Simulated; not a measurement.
**One elementary step**

Start structure (CH7BF2, closed shell), relaxed at PBE0-D4/def2-TZVP:

```
atom    x (Å)    y (Å)    z (Å)
  B1  -1.1094  -0.5326  -0.0212
  C2   0.3968  -0.8278  -0.4009
  H3  -1.8740  -0.2733  -0.9044
  H4  -1.5434  -1.0120   0.9858
  H5  -0.1510   1.6291   0.6709
  F6  -1.0408   1.3093   0.6851
  H7   1.5772   0.8915   0.0976
  F8   1.4560   1.7463   0.4588
  H9   0.4043  -1.8471  -0.8092
 H10   1.0874  -0.8747   0.4521
 H11   0.7969  -0.2083  -1.2147
```

The step: CH₅B ([BH2][CH3]) + HF + HF → BH₂F ([BH2][F]) + CH₄ + HF; bonds formed: B1–F6, C2–H7, H5–F8; bonds broken: B1–C2, H5–F6, H7–F8. Computed with an electronic-structure code (basis: def2-TZVPP and def2-QZVPP); correlated methods freeze the cores. Extrapolation: Hartree–Fock as exp(−7.88 √X), correlation as X^−2.97. Energies below are by CCSD(T) at an estimated basis limit (MP2 extrapolated from triple and quadruple zeta, plus CCSD(T) − MP2 in triple zeta).

Problem. What are the electronic barrier and the energy of the step, from the start structure to the end structure? (Judge from chemistry; the value comes from the calculation.)

Solution. By the calculation: Barrier 78.5 kJ/mol; step energy -126.9 kJ/mol (downhill); reverse barrier, their difference, 205.4 kJ/mol. Barrier and step energy count from the start structure, the reverse barrier from the end structure.

The saddle point: One imaginary mode of 1216i cm⁻¹.
```json
{"pair": "B1–F6", "start (Å)": "1.97", "saddle (Å)": "1.55", "end (Å)": "1.33"}
{"pair": "C2–H7", "start (Å)": "2.14", "saddle (Å)": "1.38", "end (Å)": "1.09"}
{"pair": "H5–F8", "start (Å)": "1.63", "saddle (Å)": "1.13", "end (Å)": "0.93"}
{"pair": "B1–C2", "start (Å)": "1.58", "saddle (Å)": "1.72", "end (Å)": "3.16"}
{"pair": "H5–F6", "start (Å)": "0.95", "saddle (Å)": "1.14", "end (Å)": "1.84"}
{"pair": "H7–F8", "start (Å)": "0.94", "saddle (Å)": "1.18", "end (Å)": "2.74"}
```

Zero-point energy (harmonic, PBE0-D4): ZPE is 216.1 kJ/mol at the start and 209.1 kJ/mol at the saddle, so the barrier goes from 78.5 to 71.6 kJ/mol.

T1 diagnostic: at most 0.011.

Labels in which every atom is bracketed show which atoms are joined, not bond orders.

For scale, one of the runs: CCSD(T)/def2-TZVPP, 222 basis functions (an equivalent command: `dft run in.yaml --threads 4`). The run took 42 s on 4 CPU threads (shared host), with 3.9 GiB of host memory at its peak.
